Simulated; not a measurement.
Reactions of `C=NB(C)[SiH3]`.

Computed with an electronic-structure code on PBE0-D4/def2-TZVP structures; ΔE is electronic, products minus reactants. CCSD(T)/CBS is the MP2 limit (def2-TZVPP, def2-QZVPP) plus CCSD(T) − MP2 in def2-TZVPP, frozen cores. This one scheme is used for every species. For Ga, Ge outer-core shells are correlated without core-valence functions, which leaves a few kJ/mol of doubt a bond. Scalar relativity is left out up to krypton. One conformer a species, not always the lowest.

**Question.** Order these by ΔE at CCSD(T)/CBS, lowest first. (An estimate is asked.)
A. `C=NB(C)[SiH3]` + CH₄ → `CB(C)[SiH3]` + `C=N`
B. `C=NB(C)[SiH3]` + `NC=O` → `CB(N)[SiH3]` + `C=NC=O`
C. `C=NB(C)[SiH3]` + `C[SiH2]N` → `C[SiH2]N[SiH3]` + `C=NBC`
D. `C=NB(C)[SiH3]` + `[F][GeH2][GaH2]` → `[SiH3][GeH2][GaH2]` + `C=NB(C)F`

**Answer.** D (-26.1 kcal/mol), C (-15.3 kcal/mol), B (+2.7 kcal/mol), A (+28.9 kcal/mol).

Largest T1 diagnostic: 0.016, for `C=NC=O`.

Wall times of runs on species here: PBE0-D4/def2-TZVP vibrational analysis (12 runs), 1.7 s to 3.9 min each. They ran on 2 to 4 threads of various AMD EPYC, Arm Neoverse and Intel Xeon processors (where recorded), plus one NVIDIA H100 GPU for one of the runs. Some shared hosts and GPUs; development build.
